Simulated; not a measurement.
The same ligand exchange along the group B, Al, In.

Calculated with an electronic-structure code (gas phase, PBE0-D4/def2-TZVP geometries, no zero-point term in ΔE). CBS: MP2 limit from def2 TZ/QZ plus the TZ coupled-cluster correction, frozen cores. This one scheme is used for every species. DFT in def2-TZVPP. Elements past krypton have def2 core potentials. For Br, In outer-core shells are correlated without core-valence functions, which leaves a few kJ/mol of doubt a bond. Scalar relativity is left out up to krypton. Each species was taken in one conformer, which may not be the lowest.

| reaction | r2SCAN-D4 (kcal/mol) | PBE-D4 (kcal/mol) | CCSD(T)/CBS(def2) (kcal/mol) |
| --- | --- | --- | --- |
| `CB(S)Br` + NH₃ → `CB(N)Br` + H₂S | -11.7 | -10.7 | -11.8 |
| `[CH3][Al]([SH])[Br]` + NH₃ → `[CH3][Al]([NH2])[Br]` + H₂S | 5.4 | 6.4 | 5.2 |
| `[CH3][In]([SH])[Br]` + NH₃ → `[CH3][In]([NH2])[Br]` + H₂S | 20.7 | 20.6 | 19.3 |

Largest T1 diagnostic: 0.012, for `[CH3][In]([NH2])[Br]`.

Wall times of runs on species here: PBE0-D4/def2-TZVP vibrational analysis (8 runs), 2.9 s to 5 min each. They ran on 2 to 4 threads of various AMD EPYC and Intel Xeon processors (where recorded), plus one NVIDIA H100 GPU for one of the runs. Some shared hosts and GPUs; development build.
